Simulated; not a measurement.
# Reading a saddle point

A first-order saddle point of CH$_{6}$BFO, singlet, PBE0-D4/def2-TZVP, with one imaginary mode of 790i cm⁻¹:

B1  (-0.017, -1.220, -0.078)
F2  (1.298, -1.029, -1.135)
H3  (-1.009, -1.162, -0.747)
H4  (0.251, -2.187, 0.567)
H5  (1.267, -0.199, -0.437)
O6  (0.419, 0.059, 0.526)
C7  (-0.396, 1.210, 0.352)
H8  (0.188, 2.086, 0.633)
H9  (-1.268, 1.138, 1.004)
H10  (-0.733, 1.304, -0.685)
(Å)

Computed with an electronic-structure code (basis: def2-TZVPP and def2-QZVPP); correlated methods freeze the cores. Extrapolation: Hartree–Fock as exp(−7.88 √X), correlation as X^−2.97.

**Question.** Which contacts change along the imaginary mode, and what lies on either side? (A judgement: the text doesn't fix the answer.)

**Answer.** Computed: The step is CH₄O ([CH3][OH]) + BH₂F ([BH2][F]) → CH₅BO ([BH2][O][CH3]) + HF, with the molecules in contact on both sides. Shortening one way: B1–O6, F2–H5; lengthening the same way: B1–F2, H5–O6.
```csv
pair,one side (Å),saddle (Å),other side (Å)
B1–O6,1.67,1.48,1.35
F2–H5,2.61,1.08,0.94
B1–F2,1.38,1.70,3.60
H5–O6,0.96,1.31,1.68
```

**Question.** Which side is lower, and how far does the saddle lie above each? (Judge from chemistry; the value comes from the calculation.)

**Answer.** Computed: The side with B1–F2, H5–O6 short is lower by 13.2 kJ/mol; the saddle lies 102.1 kJ/mol above it and 88.8 kJ/mol above the other (CCSD(T) at an estimated basis limit (MP2 extrapolated from triple and quadruple zeta, plus CCSD(T) − MP2 in triple zeta); electronic energies).

No T1 diagnostic of these runs exceeds 0.013.

The step is the kind of ligand exchange by which a precursor binds to a hydroxyl group, or is hydrolysed, in atomic layer deposition of oxides.

Labels in which every atom is bracketed show which atoms are joined, not bond orders.

For scale, one of the runs: CCSD(T)/def2-TZVPP, 208 basis functions, launched by `dft run in.yaml --threads 4 --pin off --events-out ev --progress --plain --max-ram 9574MiB`. The run took 44 s on 4 CPU threads of an AMD EPYC 7R43 (shared host), with 3.1 GiB of host memory at its peak.
